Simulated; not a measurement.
A set of 12 reactions (redistribution), with CCSD(T)/CBS values in kJ/mol:

```
                                                                                       reaction      ΔE
                                            `CSBO[SiH3]` + `CC[SiH]` → `CCBSC` + `[SiH]O[SiH3]`   -36.7
`[NH2][AlH][CH2][SiH3]` + `O=C(O[SiH3])[SiH2]F` → `[NH2][AlH][C](=O)O[SiH3]` + `F[SiH2]C[SiH3]`   -14.1
        `C[SiH](C)[AlH2]` + `[SiH3][O][GeH2][SH]` → `C[SiH]([AlH2])O[SiH3]` + `[CH3][GeH2][SH]`   -50.5
`C[O][Ge]([CH3])([OH])[OH]` + `C[SiH](C)[GeH3]` → `[CH3][Ge]([OH])([OH])[GeH3]` + `CO[SiH](C)C`   -54.3
                           `N[Si](O)(Cl)[SbH2]` + `[SiH3]CS` → `N[SiH](O)Cl` + `SC[SiH2][SbH2]`    -9.5
          `[SiH3][CH2][Zn][GaH2]` + `[OH][GeH2][F]` → `[F][Zn][GaH2]` + `[OH][GeH2][CH2][SiH3]`   -29.0
                         `CCBBO` + `[CH3][AlH][NH][AlH2]` → `OB[NH][AlH2]` + `CC[BH][AlH][CH3]`     8.7
        `CN([SiH2]O)[SiH2]Cl` + `CO[SiH2]N[SiH2]O` → `CO[SiH2]N[SiH2]Cl` + `CN([SiH2]O)[SiH2]O`    -2.5
            `C[Si](C)(C)[Al]([F])[F]` + `C[S][AlH2]` → `[F][Al]([F])[S][AlH2]` + `C[Si](C)(C)C`  -198.3
                                          `B[TeH]` + `C[O][Sn][Cl]` → `B[Te]C` + `[OH][Sn][Cl]`   -59.4
                  `[NH2][Al]([NH2])[Br]` + `C[SiH](F)P` → `[CH3][Al]([NH2])[Br]` + `N[SiH](F)P`    15.0
                      `[NH2][MgH]` + `[F][Al]1[SiH2][S]1` → `[F][MgH]` + `[NH2][Al]1[SiH2][S]1`   -41.7
```

Calculated with an electronic-structure code (gas phase, PBE0-D4/def2-TZVP geometries, no zero-point term in ΔE). CCSD(T)/CBS is the MP2 limit (def2-TZVPP, def2-QZVPP) plus CCSD(T) − MP2 in def2-TZVPP, frozen cores. Functionals use def2-TZVPP. B3LYP here is the variant with VWN-RPA as its local correlation; programs differ in this. def2 core potentials past Kr. For Br, Ga, Ge, Mg, Sb, Sn, Te outer-core shells are correlated without core-valence functions, which leaves a few kJ/mol of doubt a bond. Scalar relativity is left out up to krypton. Each species was taken in one conformer, which may not be the lowest. Close contacts that the SMILES don't draw, and that count in the energies: Al···F 1.99 Å in `[F][Al]([F])[S][AlH2]`.

**Question.** Give the mean, mean absolute and largest difference (level minus CCSD(T)/CBS, kJ/mol) for: PBE-D4, r2SCAN-D4, PBE0-D4, ωB97M-V, B3LYP, MP2/def2-TZVPP, SCS-MP2/def2-TZVPP, CCSD/def2-TZVPP, CCSD(T)/def2-TZVPP, HF/def2-QZVPP, SCS-MP2/def2-QZVPP, HF/CBS(def2), MP2/CBS(def2), CCSD/CBS(def2). (Best estimate.)

**Answer.** Computed: 
| level | mean | mean absolute | largest |
| --- | --- | --- | --- |
| PBE-D4 | 4.1 | 5.7 | 26.2 |
| r2SCAN-D4 | 1.6 | 2.9 | 7.3 |
| PBE0-D4 | 2.7 | 4.4 | 13.5 |
| ωB97M-V | 0.7 | 3.1 | 8.3 |
| B3LYP | 2.5 | 4.9 | 20.5 |
| MP2/def2-TZVPP | 0.5 | 2.8 | 11.4 |
| SCS-MP2/def2-TZVPP | 1.6 | 2.5 | 11.2 |
| CCSD/def2-TZVPP | 1.8 | 2.5 | 8.8 |
| CCSD(T)/def2-TZVPP | 2.2 | 2.5 | 10.1 |
| HF/def2-QZVPP | 0.9 | 4.5 | 20.1 |
| SCS-MP2/def2-QZVPP | 0.1 | 1.4 | 4.6 |
| HF/CBS(def2) | 0.8 | 4.5 | 20.0 |
| MP2/CBS(def2) | -1.7 | 2.7 | -10.8 |
| CCSD/CBS(def2) | -0.4 | 0.9 | -2.7 |

The largest T1 diagnostic in the set is 0.017, for `C[O][Sn][Cl]` (customary mark 0.02).

CCSD(T)/CBS is a level of theory with its own doubt, and the functionals carry their triple-zeta basis error, so these figures describe this set and don't rank the functionals.

Wall-clock times of runs on species here (3 to 17 atoms): PBE-D4/def2-TZVPP single point (48 runs), 0.45 to 16 s each on 2 to 4 threads, plus one NVIDIA H100 GPU for 10 of the runs; r2SCAN-D4/def2-TZVPP single point (48 runs), 0.85 to 12 s each on 2 to 4 threads, plus one NVIDIA H100 GPU for 10 of the runs; wB97M-V/def2-TZVPP single point (48 runs), 1.7 to 26 s each on 2 to 4 threads, plus one NVIDIA H100 GPU for 10 of the runs; MP2/def2-QZVPP single point (40 runs), 4.7 to 42 s each on 2 to 4 threads, plus one NVIDIA H100 GPU for 9 of the runs; CCSD(T)/def2-QZVPP single point (6 runs), 3.1 s to 7.5 min each on 2 to 4 threads, plus one NVIDIA H100 GPU for 2 of the runs; PBE0-D4/def2-TZVP vibrational analysis (30 runs), 5.5 s to 3.8 min each on 2 to 4 threads, plus one NVIDIA H100 GPU for 2 of the runs. They ran on various AMD EPYC, Arm Neoverse and Intel Xeon processors (where recorded). Some hosts and some GPUs were shared with other jobs. The program was a development build.
